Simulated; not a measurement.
Pa69+, 22 electrons, occupied as [Ar] 3d4.

Calculated with a radial shooting solver on a logarithmic mesh with Libxc functionals: non-relativistic Kohn-Sham, LDA (Slater exchange, Perdew-Wang correlation), spin-unpolarised, spherical densities, point nucleus; relativity is left out, which matters for an element this heavy.

Energy parts (eV):
part                       energy
total                  -541534.83
kinetic                 541470.87
electron-nucleus      -1139578.30
Hartree                  62566.45
exchange-correlation     -5993.85

Orbitals (lengths in bohr, moments of r in powers of bohr; r(max) is where P^2 peaks):
| orbital | occ. | eigenvalue (eV) | <1/r> | <r^2> | r(max) |
|---|---|---|---|---|---|
| 1s | 2 | -103336.1 | 90.41 | 0.0003691 | 0.01104 |
| 2s | 2 | -22025.94 | 21.58 | 0.005592 | 0.05956 |
| 2p | 6 | -21515.95 | 21.59 | 0.004101 | 0.04607 |
| 3s | 2 | -8730.842 | 8.953 | 0.03082 | 0.1566 |
| 3p | 6 | -8513.338 | 8.915 | 0.02778 | 0.1461 |
| 3d | 4 | -8145.862 | 8.825 | 0.02050 | 0.1127 |

The highest occupied level is 3d at -8145.9 eV. The density falls to 0.001 e/bohr^3 at r = 0.50 bohr. For comparison, the ionisation energy in NIST's Atomic Spectra Database is 8410 eV (theoretical). In exact Kohn-Sham theory the highest level is minus the ionisation energy, but local and semilocal functionals leave it too shallow, through self-interaction and a potential that decays too fast; potentials with the right tail come closer. Virial ratio -V/T = 2.00012. Summed over all electrons, <r^2> = 0.3468 bohr^2, which gives a Langevin (diamagnetic) susceptibility term of -0.275 x 10^-6 cm^3/mol. The electron density at the nucleus is 5.412e+05 e/bohr^3.

Beside tabulated values, note that spin-unpolarised runs miss the spin-polarisation part of the exchange energy of open shells.

Cost: the run behind this took 0.05 s (wall time) on one thread (processor not recorded).
